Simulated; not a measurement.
`NC(F)(F)[SiH3]` + H₂ → `NC(F)[SiH3]` + H–F at 700 K and 1 bar (hydrogenolysis of a C–F bond).

Gas-phase electronic energies from the program, PBE0-D4/def2-TZVP geometries. CBS: MP2 limit from def2 TZ/QZ plus the TZ coupled-cluster correction, frozen cores. This one scheme is used for every species. Each species was taken in one conformer, which may not be the lowest.

| species | CCSD(T)/CBS energy (Eh) | H − E (kJ/mol) | S (J/(mol·K)) |
| --- | --- | --- | --- |
| `NC(F)(F)[SiH3]` | -584.40769 | 243.0 | 450.3 |
| H₂ | -1.17544 | 46.8 | 155.3 |
| `NC(F)[SiH3]` | -485.21820 | 258.5 | 418.6 |
| H–F | -100.39570 | 45.2 | 198.5 |

H − E and S are ideal-gas, rigid-rotor, harmonic terms from PBE0-D4/def2-TZVP, for one conformer and one mirror image of each species. For small species the MP2-based limit differs from directly extrapolated CCSD(T) by up to some mEh (0.8 for H₂); such offsets cancel only in part. 1 Eh = 2625.50 kJ/mol, R = 8.31446 J/(mol·K).

Problem. By hand: ΔE, ΔH, ΔS and ΔG.

Solution. ΔE = (-485.21820) + (-100.39570) − (-584.40769) − (-1.17544) = -0.03077 Eh = -80.8 kJ/mol. Δ(H − E) = 258.5 + 45.2 − 243.0 − 46.8 = 13.9, so ΔH = -66.9 kJ/mol. ΔS = 418.6 + 198.5 − 450.3 − 155.3 = 11.5 J/(mol·K). ΔG = -66.9 − 700 × (11.5)/1000 = -75.0 kJ/mol.

Problem. By hand: the equilibrium constant, and the temperature at which ΔG would vanish if ΔH and ΔS stayed fixed.

Solution. log₁₀ K = −ΔG/(RT ln 10) = 5.6. ΔH and −TΔS have one sign here, so there is no such temperature.

The number of gas molecules stays the same, so ΔS is small and ΔH decides. A doubt of 5 kJ/mol in ΔE shifts log₁₀ K by 0.4 here. Other conformers and mirror images would add mixing entropy, several J/(mol·K) or more a flexible species. These are equilibria of isolated gas molecules and say nothing of rates. Largest T1 diagnostic: 0.012 (customary marks: 0.02 for closed shells, 0.045 for open ones).

ΔS is within the doubt of such terms, so its sign, and with it that verdict, could turn.

Wall-clock times of runs on species here (2 to 10 atoms): PBE0-D4/def2-TZVP relaxation (4 runs), 0.15 to 31 s each; PBE0-D4/def2-TZVP vibrational analysis (4 runs), 0.15 s to 2.5 min each. They ran on 2 to 4 threads of Arm Neoverse V1 or Arm Neoverse V2 (where recorded). Some hosts were shared with other jobs. The program was a development build.
